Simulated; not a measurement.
The numbers below are computed, except where a source is named.
All-electron atom: the silver ion Ag4+ in [Kr] 4d5 5d2 (not the ground configuration). Level of theory: scalar-relativistic Kohn-Sham, RPBE, spin-polarised, spherical densities, point nucleus; open shells are filled with parallel spins first (spin-orbit coupling, left out, can overturn this in heavy ions) (a radial shooting solver on a logarithmic mesh with Libxc functionals).

X-ray form factor f0, the Fourier transform of the density (f0(0) = 43):

| sin(theta)/lambda (1/angstrom) | f0 (electrons) |
|---|---|
| 0.05 | 42.341 |
| 0.1 | 40.651 |
| 0.15 | 38.505 |
| 0.2 | 36.303 |
| 0.25 | 34.153 |
| 0.3 | 32.042 |
| 0.4 | 27.990 |
| 0.5 | 24.500 |
| 0.6 | 21.778 |
| 0.8 | 18.020 |
| 1 | 15.235 |
| 1.25 | 12.186 |
| 1.5 | 9.669 |
| 2 | 6.640 |

Timing: the run behind this took 0.2 s of wall time on one thread (processor not recorded).
